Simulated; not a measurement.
PBE against PBE0 for [InF3]+, multiplicity 2. Each level is taken at its own relaxed geometries (where no basis is named, def2-TZVP with def2 ECPs; DFT functionals carry a dispersion term only where D3 is named).

The structure compared is the lowest at PBE0 among those that both levels reach and that pass the checks made (modes over 15 cm⁻¹, clear bonding, no singlet with degenerate open orbitals and, where defined, T1 under 0.022 for singlets or 0.03 for open shells and <S²> within 0.1 of the pure value). Its geometry at PBE0:

```xyz
4

In     0.0032     0.3700    -0.1494
F     -0.9955    -1.2988     0.3022
F      0.0181     2.0879    -0.8432
F      0.9742    -1.1590     0.6905
```
Charge +1, spin multiplicity 2.

```
quantity                                 PBE   PBE0  PBE − PBE0
-------------------------------------  -----  -----  ----------
shortest F–In bond (Å)                 1.877  1.853      +0.024
longest F–In bond (Å)                  2.026  1.997      +0.030
highest mode (cm⁻¹)                      682    727         -45
harmonic zero-point energy (kcal/mol)   2.90   3.02       -0.11
```

The ab initio and DFT runs are unrestricted. Only some starts were tried; other isomers or loose complexes may lie lower. Modes are matched by rank, not by symmetry. 

PBE0 is itself an approximate functional, so these are differences between two approximations. Differences are taken before rounding.
Like structures have the same bonds, angles within 12° and torsions within 30°; open shells and d-metal species must also agree within 0.045 Å and 12 % in the top mode, and such a diatomic may not be both longer by over 0.015 Å and stiffer by over 3 % at one level, to screen out the grossest mismatches of electronic state.
Spin–orbit coupling is left out, which matters for heavy atoms.
Bonds are judged by distance (1.2 times the sum of covalent radii, 1.32 for bridging hydrogen, 1.5 where pieces are held stiffly; atoms across a flat four-ring of two O, N, S or halogen bridges, and doubly bridged s-block atoms, are not joined).
